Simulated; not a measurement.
Reactions of C$_{3}$H$_{7}$B, SMILES `BC=CC`.

Computed with an electronic-structure code on PBE0-D4/def2-TZVP structures; ΔE is electronic, products minus reactants. CCSD(T)/CBS is the MP2 limit (def2-TZVPP, def2-QZVPP) plus CCSD(T) − MP2 in def2-TZVPP, frozen cores. This one scheme is used for every species, atoms too. Double bonds are as drawn, so ΔE can hold a change between cis and trans. No spin–orbit coupling; open shells (•) take unrestricted orbitals. Spin–orbit coupling would lower the free atoms: a little for B, C. For Se outer-core shells are correlated without core-valence functions, so the limit isn't a true one: a few kJ/mol of doubt a bond, and 10 to 20 or more in all where bonds break to atoms. Scalar relativity is left out up to krypton. Each species was taken in one conformer, which may not be the lowest.

Problem. Order these by ΔE at CCSD(T)/CBS, lowest first. (An estimate is asked.)
A. `B/C=C/C` → B• + 3 C• + 7 H•
B. `B/C=C/C` + `C=COCCC` → `BOCCC` + `C=C/C=C/C`
C. `B/C=C/C` + silanol → `B/C=C/O[SiH3]` + CH₄
D. `B/C=C/C` + `C/C(O)=C/CCl` → `B/C=C(\C)O` + `C/C=C/CCl`
E. `B/C=C/C` + `C/C=N/O` → `BN=CC` + `C/C=C/O`
F. `B/C=C/C` → `BC=C` + `[CH2]` (triplet)
G. `B/C=C/C` + `O[SiH2]C(F)Cl` → `B[SiH2]C(F)Cl` + `C/C=C/O`
H. `B/C=C/C` + `C[Se][Se][SiH3]` → `C[SiH2][Se][Se]C` + `BC=C`

Solution. E (-46.6 kcal/mol), B (-37.4 kcal/mol), H (-7.3 kcal/mol), D (-4.3 kcal/mol), C (+3.0 kcal/mol), G (+51.7 kcal/mol), F (+108.5 kcal/mol), A (+1035.2 kcal/mol).

Largest T1 diagnostic: 0.015, for `BN=CC`.

Wall-clock times of runs on species here (3 to 16 atoms): PBE0-D4/def2-TZVPP single point (19 runs), 0.25 to 15 s each on 2 to 4 threads, plus one NVIDIA H100 GPU for 3 of the runs; PBE0-D4/def2-TZVP vibrational analysis (12 runs), 1.7 s to 3 min each on 2 to 4 threads, plus one NVIDIA H100 GPU for one of the runs. They ran on various AMD EPYC, Arm Neoverse and Intel Xeon processors (where recorded). Some hosts and some GPUs were shared, so the times are rough. The program was a development build.
